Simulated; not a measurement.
Calculated with an electronic-structure code (gas phase, PBE0-D4/def2-TZVP geometries, no zero-point term in ΔE). CCSD(T)/CBS is the MP2 limit (def2-TZVPP, def2-QZVPP) plus CCSD(T) − MP2 in def2-TZVPP, frozen cores. This one scheme is used for every species. DFT in def2-TZVPP. Each species was taken in one conformer, which may not be the lowest.

Consider the substitution at a C–C bond: `C=CCC1CO1` + `BO` → `BOC1CO1` + `C=CC`.

CCSD(T)/CBS gives +0.37 eV.

Problem. Another level gave +0.28 eV. Which?
A. MP2/def2-TZVPP
B. SCS-MP2/def2-TZVPP
C. HF/def2-TZVPP
D. r2SCAN-D4/def2-TZVPP

Solution. D. r2SCAN-D4 0.28, MP2/def2-TZVPP 0.41, SCS-MP2/def2-TZVPP 0.37, HF/def2-TZVPP 0.23 eV.

Largest T1 diagnostic among the species: 0.014.

The D4 term adds +0.05 eV with B3LYP and +0.03 eV with PBE0; it sums over pairs of atoms, weighted by their polarisabilities, and B3LYP, whose exchange is more repulsive, gets the larger term. In def2-TZVPP, CCSD(T) changes the Hartree–Fock value by +0.12 eV (the triples alone add +0.01 eV) and MP2 changes it by +0.19 eV. From PBE to PBE0 (25 % exact exchange), in def2-TZVPP and without D4, ΔE moves by +0.03 eV.

B3LYP here is the variant with VWN-RPA as its local correlation; programs differ in this.

CCSD(T)/CBS has its own doubt, a few kJ/mol and more with outer-core shells, so smaller differences from it don't rank the levels.

Wall times of runs on species here (5 to 14 atoms): PBE0-D4/def2-TZVPP single point (4 runs), 0.65 to 3.4 s each; CCSD(T)/def2-TZVPP single point (4 runs), 2.5 s to 7.4 min each. They ran on 2 to 4 threads of Arm Neoverse V2 or Intel Xeon Platinum 8488C (where recorded). Some hosts were shared with other jobs. The program was a development build.
